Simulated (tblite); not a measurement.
Compound: C5H6NO2 (doublet state).
Numbering: `[O:1][C@@H:2]1[CH:3]=[C:4]([NH:5][CH:6]=[O:7])[CH2:8]1` (hydrogens: H9 on C2; H10 on C3; H11 on N5; H12 on C6; H13, H14 on C8)
Bond orders are those of one Lewis drawing.

Computed with GFN2-xTB (tblite), gas phase: L-BFGS steps from a force-field or distance-geometry start until the largest atomic force falls under 0.01 eV/Å.

Step 3: E = -671.3484 eV
```
atom  x, y, z in Å  |  force x, y, z in eV/Å
O1     -2.9415    0.1053   -0.0571   -0.224  -0.326   0.054
C2     -1.8644   -0.5748   -0.2429   -0.075   0.023   0.113
C3     -0.8654   -0.6126    0.9464   -0.385  -0.414   0.690
C4      0.0383    0.1412    0.3666    0.855   0.505  -0.092
N5      1.3108    0.6214    0.7438   -0.020  -0.221  -0.441
C6      2.3523    0.2123   -0.0402    0.025   0.184   0.140
O7      2.2043   -0.5028   -0.9941    0.021  -0.097  -0.173
C8     -0.7090    0.3150   -0.9180    0.298   0.123   0.172
H9     -1.9438   -1.5805   -0.6888   -0.222   0.029  -0.197
H10    -0.9761   -1.0836    1.9117   -0.175   0.174  -0.166
H11     1.3779    1.2143    1.5619    0.216  -0.236  -0.144
H12     3.3595    0.5661    0.2527   -0.286   0.173   0.269
H13    -0.2843   -0.1550   -1.8025   -0.062   0.092   0.080
H14    -1.0591    1.3332   -1.0616    0.034  -0.009  -0.306
```

Step 4: E = -671.3779 eV
```
atom  x, y, z in Å  |  force x, y, z in eV/Å
O1     -2.9502    0.0976   -0.0554   -0.007  -0.343   0.028
C2     -1.8653   -0.5752   -0.2392   -0.086   0.027   0.149
C3     -0.8656   -0.6136    0.9538    0.100   0.111   0.075
C4      0.0489    0.1472    0.3670   -0.021  -0.158   0.346
N5      1.3116    0.6189    0.7359    0.201  -0.058  -0.259
C6      2.3562    0.2148   -0.0405   -0.198  -0.007  -0.070
O7      2.2048   -0.5020   -0.9940    0.129  -0.072  -0.174
C8     -0.6970    0.3176   -0.9056   -0.054   0.178  -0.358
H9     -1.9503   -1.5804   -0.6948   -0.137   0.128  -0.139
H10    -0.9816   -1.0815    1.9125   -0.177   0.103   0.020
H11     1.3831    1.2049    1.5538    0.222  -0.130   0.018
H12     3.3490    0.5699    0.2594   -0.004   0.231   0.288
H13    -0.2849   -0.1539   -1.8041   -0.097   0.142   0.271
H14    -1.0595    1.3352   -1.0710    0.129  -0.151  -0.196
```

Step 5: E = -671.3966 eV
```
atom  x, y, z in Å  |  force x, y, z in eV/Å
O1     -2.9558    0.0866   -0.0539   -0.041  -0.219   0.048
C2     -1.8685   -0.5754   -0.2342    0.060  -0.037   0.106
C3     -0.8622   -0.6109    0.9585   -0.049   0.060  -0.018
C4      0.0540    0.1471    0.3744   -0.193  -0.125   0.045
N5      1.3164    0.6170    0.7268    0.027   0.085   0.052
C6      2.3551    0.2152   -0.0435    0.030  -0.004  -0.087
O7      2.2076   -0.5013   -0.9950    0.160  -0.183  -0.343
C8     -0.6892    0.3230   -0.9034   -0.205   0.044  -0.196
H9     -1.9569   -1.5782   -0.7010   -0.043   0.167  -0.083
H10    -0.9883   -1.0788    1.9142   -0.147   0.084   0.071
H11     1.3901    1.1959    1.5478    0.245  -0.077   0.087
H12     3.3417    0.5762    0.2687    0.057   0.210   0.230
H13    -0.2870   -0.1508   -1.8010   -0.032   0.073   0.216
H14    -1.0577    1.3340   -1.0806    0.131  -0.077  -0.128
```

Question: Estimate the geometry and energy of step 6. (The exact step hangs on the optimiser's Hessian estimate; all steps are aligned on step 5, rigid shifts and turns removed.)

Answer: E = -671.4134 eV, largest force 0.328 eV/Å
```
atom  x, y, z in Å  |  force x, y, z in eV/Å
O1     -2.9633    0.0724   -0.0512   -0.022  -0.104   0.068
C2     -1.8692   -0.5768   -0.2275    0.059  -0.049   0.051
C3     -0.8616   -0.6085    0.9639   -0.131   0.038  -0.130
C4      0.0564    0.1464    0.3796   -0.278  -0.053  -0.120
N5      1.3197    0.6171    0.7202   -0.051   0.015   0.018
C6      2.3564    0.2148   -0.0495    0.078  -0.059  -0.135
O7      2.2135   -0.5036   -1.0019    0.222  -0.058  -0.206
C8     -0.6852    0.3281   -0.9023   -0.279  -0.092   0.032
H9     -1.9641   -1.5728   -0.7088    0.067   0.149  -0.047
H10    -0.9977   -1.0744    1.9169   -0.114   0.060   0.139
H11     1.4019    1.1854    1.5436    0.249   0.013   0.213
H12     3.3352    0.5862    0.2820    0.062   0.133   0.108
H13    -0.2891   -0.1470   -1.7946    0.046  -0.040   0.077
H14    -1.0537    1.3322   -1.0926    0.090   0.049  -0.068
```

The energy changes by -0.0168 eV. The first-order estimate −F·Δx gives -0.0232 eV and the mean of the old and new forces, exact on a quadratic surface, -0.0167 eV. The step makes an angle of 49° with the force vector and moves no atom by more than 0.018 Å.

What follows is the cost of the whole relaxation. On Arm Neoverse V2, one thread, shared host, this took 0.42 s.
